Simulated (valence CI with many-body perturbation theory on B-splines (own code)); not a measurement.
Md XXXIX: electric-dipole lines

Calculated by relativistic CI+MBPT: three valence electrons over a frozen Dirac-Fock core [Kr] 4d10 4f14, radial functions for each j: 11 s, 11 p, 9 d, 7 f, 5 g, 2 h, 1 i, with the one-electron correlation potential Σ1, the two-electron term Σ2, the three-electron term Σ3, Breit, model QED; selected CI, second order for the rest (own B-spline code, finite nucleus).

The last digits are not significant, and no measured levels were compared; by estimate large intervals hold to a few tenths of a per cent, small ones and those within an open d or f shell to about a per cent. The list stops below the first excitations out of the core.

Lines 1 to 9 of 9 in falling wavelength, among levels below 267.70 eV, chosen from the strongest by gf and those to the six lowest levels. Wavelengths and rates use the calculated energies. Electric multipoles are in the length gauge, E1 and E2 with the static RPA response of the core. Weak lines are less certain than strong ones. Lines between different terms over intervals too small for the method are left out, as are lines whose strength nearly cancels. The highest levels of a list are the least certain.

Levels are named by their leading jj configuration (3d3/2^4 stands for four electrons in 3d with j = 3/2), which in mixed levels can hold well under half, so a name can repeat and another be missing. Letters in brackets count levels of one name in rising energy.

| λ vac (nm) | Upper | Lower | A (s⁻¹) | S (a.u.) |
| --- | --- | --- | --- | --- |
| 25.75 | (5s^2 5p3/2) J=3/2 | (5s 5p1/2^2) J=1/2 | 1.64e+07 | 5.53e-04 |
| 16.11 | (5s 5p1/2 5p3/2) J=3/2 [a] | (5s^2 5p3/2) J=3/2 | 3.34e+09 | 2.76e-02 |
| 14.87 | (5s 5p1/2 5p3/2) J=5/2 | (5s^2 5p3/2) J=3/2 | 1.87e+10 | 1.82e-01 |
| 14.24 | (5s 5p1/2^2) J=1/2 | (5s^2 5p1/2) J=1/2 | 4.23e+10 | 1.20e-01 |
| 13.57 | (5s 5p1/2 5p3/2) J=3/2 [b] | (5s^2 5p3/2) J=3/2 | 2.65e+10 | 1.30e-01 |
| 13.46 | (5s 5p1/2 5p3/2) J=1/2 | (5s^2 5p3/2) J=3/2 | 3.16e+10 | 7.61e-02 |
| 5.842 | (5s 5p1/2 5p3/2) J=3/2 [a] | (5s^2 5p1/2) J=1/2 | 1.19e+10 | 4.70e-03 |
| 5.470 | (5s 5p1/2 5p3/2) J=3/2 [b] | (5s^2 5p1/2) J=1/2 | 9.05e+11 | 2.92e-01 |
| 5.453 | (5s 5p1/2 5p3/2) J=1/2 | (5s^2 5p1/2) J=1/2 | 1.41e+12 | 2.26e-01 |

Cost: the calculation behind this took 73 s of wall time on one thread of Arm Neoverse V2. The host was shared, so the time is rough.
